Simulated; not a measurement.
Born–Oppenheimer molecular dynamics of AlCl₂H₆NO (11 atoms, charge 0, multiplicity 1). It starts at the highest image of a converged band, a first-order saddle point between two minima.

The calculation used RKS PBE/6-31G* in the program.

- ensemble: NVE (velocity Verlet)
- time step: 0.5 fs
- steps asked: 200
- starting velocities drawn for: 100 K
- seed: 7317

Frames 2.5 fs apart, positions in Å, forces in eV/Å.

Velocities at 50 fs (Å/ps):

```
Al -0.89 -1.67 -0.04
H 0.33 2.53 -12.43
Cl -0.88 -0.73 -0.74
Cl 0.55 -0.47 -0.11
H -3.88 2.75 26.12
O -0.14 2.07 -0.58
H -1.76 -4.44 -10.38
N 2.44 2.32 1.86
H 9.84 1.87 -3.26
H 7.20 17.43 9.23
H -8.07 1.77 5.07
```

```xyz
11
Properties=species:S:1:pos:R:3:forces:R:3 time_fs=50 energy_less_start_eV=0.007 T=94
Al -1.023 -1.163 -0.613 -0.28 -0.10 -0.69
H 0.292 0.243 -1.629 0.05 0.00 0.09
Cl -0.223 -2.858 -1.594 -0.01 0.01 -0.11
Cl -2.656 -0.143 -1.494 0.18 -0.10 0.21
H 0.642 0.886 1.380 -0.08 0.13 -0.01
O -0.533 -0.983 1.011 0.15 -0.07 0.60
H 0.469 0.526 -0.934 0.02 -0.01 -0.11
N 1.085 1.773 1.097 0.29 -0.28 -0.41
H -0.049 -1.772 1.336 -0.09 0.24 0.03
H 1.881 1.510 0.482 -0.35 0.25 0.28
H 0.404 2.280 0.513 0.14 -0.08 0.13
11
Properties=species:S:1:pos:R:3:forces:R:3 time_fs=52.5 energy_less_start_eV=0.013 T=89
Al -1.026 -1.167 -0.614 -0.24 -0.06 -0.62
H 0.294 0.249 -1.659 0.00 -0.07 -0.03
Cl -0.225 -2.860 -1.596 0.00 0.00 -0.11
Cl -2.655 -0.144 -1.494 0.15 -0.09 0.20
H 0.636 0.902 1.441 0.39 0.48 -0.39
O -0.533 -0.978 1.010 0.15 -0.10 0.55
H 0.466 0.515 -0.962 0.07 0.06 0.04
N 1.091 1.779 1.101 -0.80 -0.16 0.29
H -0.028 -1.759 1.328 -0.11 0.25 0.03
H 1.891 1.557 0.510 0.10 -0.17 -0.13
H 0.390 2.280 0.531 0.30 -0.14 0.18
11
Properties=species:S:1:pos:R:3:forces:R:3 time_fs=55 energy_less_start_eV=0.023 T=80
Al -1.029 -1.172 -0.616 -0.16 -0.03 -0.42
H 0.297 0.251 -1.689 0.01 -0.06 0.00
Cl -0.227 -2.861 -1.598 0.01 -0.02 -0.12
Cl -2.653 -0.145 -1.494 0.11 -0.07 0.18
H 0.649 0.941 1.481 0.23 -0.25 -0.21
O -0.533 -0.973 1.012 -0.19 0.30 0.20
H 0.467 0.507 -0.988 0.08 0.06 0.03
N 1.094 1.783 1.107 -0.41 0.41 0.53
H -0.013 -1.732 1.322 0.17 -0.18 0.20
H 1.906 1.596 0.532 0.23 -0.35 -0.22
H 0.392 2.274 0.557 -0.07 0.19 -0.17
11
Properties=species:S:1:pos:R:3:forces:R:3 time_fs=57.5 energy_less_start_eV=0.038 T=68
Al -1.032 -1.176 -0.620 -0.04 -0.01 -0.18
H 0.300 0.250 -1.719 0.04 -0.02 0.14
Cl -0.229 -2.863 -1.601 0.02 -0.04 -0.13
Cl -2.651 -0.147 -1.493 0.06 -0.04 0.15
H 0.676 0.966 1.509 -0.09 -0.86 0.04
O -0.533 -0.967 1.014 -0.15 0.15 0.08
H 0.472 0.503 -1.013 0.05 0.02 -0.09
N 1.096 1.790 1.114 0.58 0.86 0.04
H 0.011 -1.714 1.327 0.07 -0.05 0.12
H 1.931 1.615 0.544 -0.34 -0.23 0.13
H 0.391 2.278 0.575 -0.18 0.23 -0.30
11
Properties=species:S:1:pos:R:3:forces:R:3 time_fs=60 energy_less_start_eV=0.029 T=75
Al -1.036 -1.181 -0.623 0.08 -0.01 0.08
H 0.304 0.247 -1.742 0.01 -0.05 0.03
Cl -0.232 -2.865 -1.603 0.02 -0.06 -0.14
Cl -2.649 -0.148 -1.492 0.01 -0.01 0.13
H 0.700 0.948 1.536 0.11 0.05 -0.40
O -0.533 -0.961 1.017 0.07 -0.21 0.06
H 0.480 0.500 -1.042 0.07 0.06 0.03
N 1.099 1.799 1.122 -0.03 0.31 0.24
H 0.037 -1.697 1.339 -0.23 0.28 -0.08
H 1.938 1.620 0.560 -0.33 -0.14 0.04
H 0.383 2.293 0.577 0.22 -0.20 0.03
11
Properties=species:S:1:pos:R:3:forces:R:3 time_fs=62.5 energy_less_start_eV=0.032 T=73
Al -1.039 -1.185 -0.626 0.18 0.00 0.33
H 0.310 0.241 -1.763 0.01 -0.06 -0.02
Cl -0.234 -2.867 -1.606 0.03 -0.08 -0.15
Cl -2.647 -0.150 -1.491 -0.04 0.01 0.10
H 0.729 0.930 1.540 0.03 0.57 -0.56
O -0.534 -0.956 1.020 -0.16 0.02 -0.23
H 0.493 0.500 -1.069 0.07 0.07 0.08
N 1.102 1.810 1.130 -0.44 -0.15 0.72
H 0.053 -1.666 1.347 -0.05 0.02 0.00
H 1.929 1.616 0.578 0.16 -0.08 -0.34
H 0.384 2.298 0.579 0.21 -0.33 0.08
11
Properties=species:S:1:pos:R:3:forces:R:3 time_fs=65 energy_less_start_eV=0.024 T=80
Al -1.042 -1.190 -0.629 0.26 -0.01 0.53
H 0.317 0.231 -1.784 0.06 0.01 0.11
Cl -0.236 -2.869 -1.609 0.04 -0.09 -0.15
Cl -2.645 -0.151 -1.490 -0.08 0.04 0.07
H 0.758 0.940 1.514 -0.46 -0.18 -0.06
O -0.535 -0.950 1.022 -0.44 0.29 -0.53
H 0.509 0.504 -1.094 0.02 0.00 -0.06
N 1.104 1.821 1.142 0.63 0.11 0.45
H 0.066 -1.635 1.355 0.17 -0.26 0.11
H 1.926 1.609 0.577 0.05 0.12 -0.25
H 0.396 2.286 0.584 -0.25 -0.03 -0.24
11
Properties=species:S:1:pos:R:3:forces:R:3 time_fs=67.5 energy_less_start_eV=0.016 T=86
Al -1.045 -1.195 -0.630 0.31 -0.04 0.64
H 0.327 0.222 -1.800 0.05 0.00 0.04
Cl -0.238 -2.872 -1.612 0.04 -0.09 -0.15
Cl -2.643 -0.153 -1.489 -0.10 0.06 0.06
H 0.761 0.941 1.483 -0.56 -0.50 0.16
O -0.538 -0.944 1.022 -0.16 -0.02 -0.43
H 0.527 0.508 -1.121 0.02 0.01 0.00
N 1.109 1.832 1.155 0.99 0.24 -0.10
H 0.086 -1.615 1.368 -0.13 0.05 -0.08
H 1.925 1.608 0.563 -0.27 0.26 0.06
H 0.396 2.271 0.577 -0.20 0.03 -0.19
11
Properties=species:S:1:pos:R:3:forces:R:3 time_fs=70 energy_less_start_eV=0.006 T=95
Al -1.046 -1.199 -0.631 0.31 -0.06 0.65
H 0.340 0.212 -1.813 0.03 -0.03 -0.07
Cl -0.240 -2.874 -1.616 0.04 -0.08 -0.14
Cl -2.642 -0.154 -1.487 -0.11 0.07 0.05
H 0.735 0.919 1.459 0.03 0.46 -0.12
O -0.541 -0.937 1.021 -0.02 -0.13 -0.36
H 0.546 0.512 -1.147 0.04 0.04 0.10
N 1.117 1.844 1.169 -0.30 -0.47 -0.21
H 0.100 -1.593 1.376 -0.26 0.17 -0.17
H 1.911 1.622 0.550 -0.04 0.12 0.03
H 0.385 2.256 0.560 0.27 -0.09 0.23
11
Properties=species:S:1:pos:R:3:forces:R:3 time_fs=72.5 energy_less_start_eV=0.020 T=83
Al -1.047 -1.204 -0.629 0.28 -0.07 0.58
H 0.355 0.202 -1.830 0.07 0.04 0.06
Cl -0.241 -2.877 -1.620 0.04 -0.06 -0.12
Cl -2.640 -0.156 -1.486 -0.10 0.07 0.05
H 0.709 0.920 1.429 0.39 0.60 -0.04
O -0.545 -0.931 1.018 -0.34 0.22 -0.52
H 0.567 0.519 -1.169 -0.01 -0.03 -0.03
N 1.124 1.854 1.181 -0.94 -0.69 -0.28
H 0.100 -1.564 1.377 0.09 -0.18 0.04
H 1.894 1.643 0.539 0.28 -0.06 -0.03
H 0.388 2.238 0.555 0.24 0.17 0.29
11
Properties=species:S:1:pos:R:3:forces:R:3 time_fs=75 energy_less_start_eV=0.032 T=73
Al -1.048 -1.209 -0.626 0.21 -0.09 0.44
H 0.374 0.192 -1.844 0.07 0.04 0.04
Cl -0.243 -2.880 -1.624 0.03 -0.05 -0.10
Cl -2.639 -0.157 -1.484 -0.08 0.06 0.05
H 0.703 0.951 1.399 0.15 -0.41 0.34
O -0.549 -0.924 1.014 -0.30 0.24 -0.43
H 0.588 0.524 -1.192 -0.01 -0.03 -0.02
N 1.127 1.861 1.192 -0.15 -0.12 -0.62
H 0.104 -1.544 1.379 0.11 -0.18 0.06
H 1.892 1.662 0.528 0.14 -0.07 0.24
H 0.404 2.232 0.566 -0.18 0.61 -0.01
11
Properties=species:S:1:pos:R:3:forces:R:3 time_fs=77.5 energy_less_start_eV=0.028 T=76
Al -1.048 -1.214 -0.623 0.12 -0.10 0.22
H 0.397 0.185 -1.856 0.03 -0.03 -0.10
Cl -0.245 -2.882 -1.628 0.03 -0.03 -0.08
Cl -2.638 -0.158 -1.483 -0.05 0.05 0.06
H 0.706 0.961 1.387 0.00 -0.67 0.39
O -0.555 -0.917 1.008 0.13 -0.09 -0.04
H 0.608 0.527 -1.216 0.03 0.04 0.12
N 1.130 1.868 1.200 0.10 0.16 -0.86
H 0.113 -1.532 1.383 -0.25 0.15 -0.14
H 1.899 1.677 0.530 -0.01 -0.02 0.37
H 0.411 2.259 0.578 -0.13 0.55 0.06
```

Of the whole run (100 fs, mean temperature of the second half 89 K): The conserved energy stayed within 0.037 meV per atom of its start (net change 0.02 meV per atom), so the integration is sound. A run of 0.1 ps of so small a system gives no equilibrium averages. The orbitals stay closed-shell, which can raise the energy where a bond breaks towards radicals; this wasn't checked here.

The run took 3.9 min on 2 threads of Intel(R) Xeon(R) 6975P-C (Granite Rapids), with other jobs on the host, peak memory 0.15 GiB.
